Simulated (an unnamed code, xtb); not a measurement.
Highest harmonic wavenumber: GFN2-xTB against PBE0 for 8 species with C–H bonds (cm⁻¹; each level at its own relaxed geometries; xtb for GFN2-xTB; the unnamed code for the rest; where no basis is named, def2-TZVP; DFT functionals carry a dispersion term only where D3 is named).

```json
[
 {"species": "Ga(Me)3 (SMILES [CH3][Ga]([CH3])[CH3]), singlet", "quantity": "highest mode", "GFN2-xTB": "2946", "PBE": "3064", "PBE0": "3142", "GFN2-xTB − PBE0": "-196"},
 {"species": "Ge(Me)3Cl (SMILES [CH3][Ge]([CH3])([CH3])[Cl]), singlet", "quantity": "highest mode", "GFN2-xTB": "3036", "PBE": "3083", "PBE0": "3162", "GFN2-xTB − PBE0": "-126"},
 {"species": "Si(Me)2 (SMILES C[Si]C), singlet", "quantity": "highest mode", "GFN2-xTB": "3018", "PBE": "3055", "PBE0": "3138", "GFN2-xTB − PBE0": "-120"},
 {"species": "Ge(Me)4 (SMILES [CH3][Ge]([CH3])([CH3])[CH3]), singlet", "quantity": "highest mode", "GFN2-xTB": "3029", "PBE": "3062", "PBE0": "3142", "GFN2-xTB − PBE0": "-113"},
 {"species": "Si(Me)Cl3 (SMILES C[Si](Cl)(Cl)Cl), singlet", "quantity": "highest mode", "GFN2-xTB": "3047", "PBE": "3073", "PBE0": "3153", "GFN2-xTB − PBE0": "-106"},
 {"species": "Si(Me)2Cl2 (SMILES C[Si](C)(Cl)Cl), singlet", "quantity": "highest mode", "GFN2-xTB": "3050", "PBE": "3071", "PBE0": "3150", "GFN2-xTB − PBE0": "-100"},
 {"species": "SiF2(CH3)2, singlet", "quantity": "highest mode", "GFN2-xTB": "3052", "PBE": "3063", "PBE0": "3143", "GFN2-xTB − PBE0": "-92"},
 {"species": "Si(Me)4 (SMILES C[Si](C)(C)C), singlet", "quantity": "highest mode", "GFN2-xTB": "3048", "PBE": "3045", "PBE0": "3126", "GFN2-xTB − PBE0": "-78"}
]
```

Over these rows GFN2-xTB lies above PBE0 in 0 and below it in 8. Mean signed difference -116.6 cm⁻¹ (median -109.6), mean absolute 116.6 cm⁻¹. Range: -196 (Ga(Me)3 (SMILES [CH3][Ga]([CH3])[CH3]), singlet) to -78 (Si(Me)4 (SMILES C[Si](C)(C)C), singlet); nearest: Si(Me)4 (SMILES C[Si](C)(C)C), singlet.

Modes are matched by rank, not by symmetry. PBE0 is itself an approximate functional, so these are differences between two approximations. How the rows were picked: each rests on the lowest structure that PBE0 found for a species, here main-group singlets alone with hydrogen on one element at most, and only if it has the bonds drawn (isomer and cluster sets apart). 8 such values of this class stand on points that pass the checks (modes over 15 cm⁻¹, clear bonding, no singlet with degenerate open orbitals and, where defined, T1 under 0.022 for singlets or 0.03 for open shells and <S²> within 0.1 of the pure value); species with a large T1 in CCSD(T) are not taken. For 8 of them GFN2-xTB reaches like points (same bonds, angles within 12°, torsions within 30°, angle sums at three-coordinate atoms within 8°) that pass too. All of them are shown. Differences are taken before rounding.
